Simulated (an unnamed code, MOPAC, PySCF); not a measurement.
Noncovalent pair: PH3 (SMILES P) (first 4 atoms) with HI (SMILES I); geometry from B3LYP-D3(BJ)/def2-TZVP, rigid monomers moved along the line of their centres of mass till P1···H6 is 4.65 Å.
(charge 0, multiplicity 1):
| atom | x (Å) | y (Å) | z (Å) |
|---|---|---|---|
| P | -0.4959 | -0.5533 | 0.4139 |
| H | -1.8481 | -0.6696 | 0.0101 |
| H | -0.1615 | 0.3996 | -0.5789 |
| H | -0.0545 | -1.6663 | -0.3421 |
| I | 1.0644 | 0.2301 | 6.4419 |
| H | 0.6636 | 0.0258 | 4.8745 |

Monomers are frozen at their geometry in the pair; levels with a basis set take the counterpoise correction. Rows marked so take none.

Frozen-core correlation. Filled d and f shells under p-block atoms count as core. CBS(a, b) extrapolates the correlation energy as X⁻³ and adds the Hartree–Fock energy of set b. Rows in 3-21G, LANL2DZ, STO-3G carry no dispersion term and start afresh at each structure; the Pople sets are all-electron and without relativity. LANL2DZ brings its own core potentials from Na on. The state reached by AM1, PM3, PM6, PM7 isn't checked; PM7 holds dispersion and hydrogen-bond terms.

Programs: the unnamed code with Gaussian orbitals; MOPAC for AM1, PM3, PM6, PM7 (differences of heats of formation); PySCF for 3-21G rows, LANL2DZ rows, STO-3G rows, the dispersion terms.  In def2 rows elements past Kr take small-core potentials, without spin–orbit coupling.

Other levels give for the interaction energy: PBE/def2-TZVPPD -16.3; B3LYP/def2-TZVPPD -10.6; B3LYP-D3(BJ)/def2-TZVPPD -17.7; wB97M-V/def2-TZVPPD -18.2; MP2/CBS(def2-TZVPPD, def2-QZVPPD) + ΔCCSD(T)/def2-TZVPPD -19.3 meV.

Common cheap choices:

```json
[
 {"level": "AM1", "interaction energy (meV)": "-25.4"},
 {"level": "PM3", "interaction energy (meV)": "-13.3"},
 {"level": "PM6", "interaction energy (meV)": "-30.2"},
 {"level": "PM7", "interaction energy (meV)": "-30.1"},
 {"level": "HF/STO-3G (no counterpoise)", "interaction energy (meV)": "-10.1"},
 {"level": "HF/3-21G (no counterpoise)", "interaction energy (meV)": "-20.0"},
 {"level": "B3LYP/3-21G (no counterpoise)", "interaction energy (meV)": "-21.2"},
 {"level": "B3LYP/LANL2DZ (no counterpoise)", "interaction energy (meV)": "-22.0"}
]
```
